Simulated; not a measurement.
Program: an electronic-structure code.

Input file:

```yaml
crystal:
  periodic: [false, false, false]
  atoms:
    - { symbol: Ta, position_ang: [0.039309, 0.131489, 0.120318] }
    - { symbol: O, position_ang: [1.894995, 0.498649, -0.066936] }
    - { symbol: H, position_ang: [2.859533, 0.518473, -0.103501] }
    - { symbol: F, position_ang: [0.176794, -0.144529, 2.038525] }
    - { symbol: "N", position_ang: [-0.035215, -0.404791, -1.818486] }
    - { symbol: H, position_ang: [-0.819234, -0.920746, -2.232482] }
    - { symbol: H, position_ang: [0.731959, -0.33459, -2.494579] }
    - { symbol: F, position_ang: [-0.607112, 1.902893, 0.122624] }
    - { symbol: F, position_ang: [-1.663428, -0.739004, 0.206704] }
    - { symbol: S, position_ang: [0.76945, -2.663798, 0.440538] }
    - { symbol: H, position_ang: [2.125031, -2.549848, 0.372688] }
    - { symbol: H, position_ang: [0.782321, -2.577196, 1.802088] }
basis:
  gaussian: { orbitals: def2-SVP }
hamiltonian:
  xc: pbe
neb:
  order_check: false
  images: 7
  f_tol: 0.5
  max_iterations: 8
  final_atoms:
    - { symbol: Ta, position_ang: [0.039309, 0.131489, 0.120318] }
    - { symbol: O, position_ang: [1.894995, 0.498649, -0.066936] }
    - { symbol: H, position_ang: [2.859533, 0.518473, -0.103501] }
    - { symbol: F, position_ang: [0.176794, -0.144529, 2.038525] }
    - { symbol: "N", position_ang: [-0.035215, -0.404791, -1.818486] }
    - { symbol: H, position_ang: [-0.819234, -0.920746, -2.232482] }
    - { symbol: H, position_ang: [0.731959, -0.33459, -2.494579] }
    - { symbol: F, position_ang: [-0.607112, 1.902893, 0.122624] }
    - { symbol: F, position_ang: [-1.663428, -0.739004, 0.206704] }
    - { symbol: S, position_ang: [0.76945, -2.663798, 0.440538] }
    - { symbol: H, position_ang: [2.125031, -2.549848, 0.372688] }
    - { symbol: H, position_ang: [0.782321, -2.577196, 1.802088] }
  initial_path: idpp
```

Launched with:

```bash
$ dft run input.yaml --threads 4 --pin off --max-ram 5120MiB --backend cpu --events-out ev --progress --plain --runs-dir out
```

Does this input run?

The input was rejected before any iteration.

```
Error: invalid value for `neb.final_atoms`: is identical to crystal.atoms — the two endpoints must differ for a path to exist
```

The PBE/def2-SVP path search behind this (12 atoms in its input) lasted 0.03 s of wall time on 4 threads of Arm Neoverse V1. The host was shared, and the program was a development build.
